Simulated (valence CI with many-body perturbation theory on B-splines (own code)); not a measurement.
Which ion has this spectrum?

A relativistic CI+MBPT calculation for an atom or ion with 73 electrons gives these levels (eV):

```
   J  Parity       E     g
 5/2    even   0.000  1.26
 5/2    even  21.949  1.34
 7/2    even  25.265  1.17
 3/2    even  25.700  1.14
11/2    even  26.110  1.10
 9/2    even  27.329  1.14
 5/2    even  28.273  1.13
 1/2    even  29.306  1.74
 7/2    even  29.465  1.07
 3/2    even  34.398  0.80
 5/2    even  46.921  1.34
 7/2    even  49.478  1.22
11/2    even  50.038  1.10
 9/2    even  50.386  1.15
```

The energies are calculated, and their last digits are not significant.

Which is it?
A. Db32+
B. Lr30+
C. Hs35+
D. Bh34+

A. Db32+, ground level (5d3/2^4 5d5/2) J=5/2.

Time and hardware: the calculation behind this took 11 min on one thread of Intel Xeon at 2.3 GHz. The host was shared with other jobs.
